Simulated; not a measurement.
Species: Rg I. Configuration: [Rn] 5f14 6d10 7s1 (a chosen configuration; the ground configuration is not known).

Calculated with a radial shooting solver on a logarithmic mesh with Libxc functionals: non-relativistic Kohn-Sham, exchange-only B88, spin-polarised, spherical densities, point nucleus; open shells are filled with parallel spins first (spin-orbit coupling, left out, can overturn this in heavy ions); relativity is left out, which matters for an element this heavy.

Energy parts (eV):
| part | energy |
|---|---|
| total | -1090534.89 |
| kinetic | 1090534.89 |
| electron-nucleus | -2585915.49 |
| Hartree | 420818.37 |
| exchange | -15972.65 |

Orbitals (lengths in bohr, moments of r in powers of bohr; <r^-3> diverges for s and p1/2; r(90%) holds 90 % of the orbital's charge):
1s up: occ. 1; eigenvalue (eV) -148355.9; r(90%) 0.0242; <r^2> 0.0002472; <1/r> 110.4
1s down: occ. 1; eigenvalue (eV) -148355.9; r(90%) 0.0242; <r^2> 0.0002472; <1/r> 110.4
2s down: occ. 1; eigenvalue (eV) -26730.99; r(90%) 0.0865; <r^2> 0.003743; <1/r> 26.40
2s up: occ. 1; eigenvalue (eV) -26730.98; r(90%) 0.0865; <r^2> 0.003743; <1/r> 26.40
2p down: occ. 3; eigenvalue (eV) -26022.80; r(90%) 0.0766; <r^2> 0.002735; <r^-3> 50550; <1/r> 26.45
2p up: occ. 3; eigenvalue (eV) -26022.80; r(90%) 0.0766; <r^2> 0.002735; <r^-3> 50550; <1/r> 26.45
3s up: occ. 1; eigenvalue (eV) -7173.093; r(90%) 0.202; <r^2> 0.02193; <1/r> 10.57
3s down: occ. 1; eigenvalue (eV) -7173.092; r(90%) 0.202; <r^2> 0.02193; <1/r> 10.57
3p up: occ. 3; eigenvalue (eV) -6811.772; r(90%) 0.194; <r^2> 0.01982; <r^-3> 11900; <1/r> 10.55
3p down: occ. 3; eigenvalue (eV) -6811.771; r(90%) 0.194; <r^2> 0.01982; <r^-3> 11900; <1/r> 10.55
3d down: occ. 5; eigenvalue (eV) -6135.819; r(90%) 0.173; <r^2> 0.01474; <r^-3> 2211; <1/r> 10.52
3d up: occ. 5; eigenvalue (eV) -6135.819; r(90%) 0.173; <r^2> 0.01474; <r^-3> 2211; <1/r> 10.52
4s up: occ. 1; eigenvalue (eV) -2005.561; r(90%) 0.406; <r^2> 0.09242; <1/r> 4.967
4s down: occ. 1; eigenvalue (eV) -2005.559; r(90%) 0.406; <r^2> 0.09242; <1/r> 4.967
4p up: occ. 3; eigenvalue (eV) -1827.773; r(90%) 0.406; <r^2> 0.09106; <r^-3> 3363; <1/r> 4.902
4p down: occ. 3; eigenvalue (eV) -1827.772; r(90%) 0.406; <r^2> 0.09106; <r^-3> 3363; <1/r> 4.902
4d up: occ. 5; eigenvalue (eV) -1493.360; r(90%) 0.403; <r^2> 0.08650; <r^-3> 587.8; <1/r> 4.779
4d down: occ. 5; eigenvalue (eV) -1493.359; r(90%) 0.403; <r^2> 0.08650; <r^-3> 587.8; <1/r> 4.779
4f up: occ. 7; eigenvalue (eV) -1022.052; r(90%) 0.383; <r^2> 0.07376; <r^-3> 166.4; <1/r> 4.601
4f down: occ. 7; eigenvalue (eV) -1022.052; r(90%) 0.383; <r^2> 0.07376; <r^-3> 166.4; <1/r> 4.601
5s up: occ. 1; eigenvalue (eV) -479.3683; r(90%) 0.787; <r^2> 0.3522; <1/r> 2.446
5s down: occ. 1; eigenvalue (eV) -479.3664; r(90%) 0.787; <r^2> 0.3522; <1/r> 2.446
5p up: occ. 3; eigenvalue (eV) -401.8934; r(90%) 0.812; <r^2> 0.3708; <r^-3> 940.5; <1/r> 2.365
5p down: occ. 3; eigenvalue (eV) -401.8909; r(90%) 0.812; <r^2> 0.3708; <r^-3> 940.5; <1/r> 2.365
5d up: occ. 5; eigenvalue (eV) -261.1659; r(90%) 0.874; <r^2> 0.4180; <r^-3> 146.7; <1/r> 2.189
5d down: occ. 5; eigenvalue (eV) -261.1625; r(90%) 0.874; <r^2> 0.4180; <r^-3> 146.8; <1/r> 2.189
5f up: occ. 7; eigenvalue (eV) -81.8299; r(90%) 1.05; <r^2> 0.5657; <r^-3> 30.99; <1/r> 1.848
5f down: occ. 7; eigenvalue (eV) -81.8268; r(90%) 1.05; <r^2> 0.5657; <r^-3> 30.99; <1/r> 1.848
6s down: occ. 1; eigenvalue (eV) -70.4779; r(90%) 1.68; <r^2> 1.581; <1/r> 1.095
6s up: occ. 1; eigenvalue (eV) -70.4592; r(90%) 1.68; <r^2> 1.583; <1/r> 1.095
6p down: occ. 3; eigenvalue (eV) -45.4428; r(90%) 1.86; <r^2> 1.895; <r^-3> 174.7; <1/r> 0.9967
6p up: occ. 3; eigenvalue (eV) -45.4381; r(90%) 1.86; <r^2> 1.901; <r^-3> 174.4; <1/r> 0.9959
6d up: occ. 5; eigenvalue (eV) -7.6948; r(90%) 2.78; <r^2> 3.848; <r^-3> 15.34; <1/r> 0.7223
6d down: occ. 5; eigenvalue (eV) -7.4988; r(90%) 2.71; <r^2> 3.693; <r^-3> 15.76; <1/r> 0.7317
7s up: occ. 1; eigenvalue (eV) -3.5703; r(90%) 5.69; <r^2> 16.34; <1/r> 0.3302
7s down: occ. 0; eigenvalue (eV) -2.6012; r(90%) 5.80; <r^2> 16.70; <1/r> 0.3326

The highest occupied level is 7s up at -3.570 eV. The electron density at the nucleus is 9.933e+05 e/bohr^3. Spin moment in Bohr magnetons: 1. Summed over all electrons, <r^2> = 86.59 bohr^2, which gives a Langevin (diamagnetic) susceptibility term of -68.6 x 10^-6 cm^3/mol. Virial ratio -V/T = 2.00000.

Cost: the calculation behind this took 0.59 s of wall time on one thread (processor not recorded).
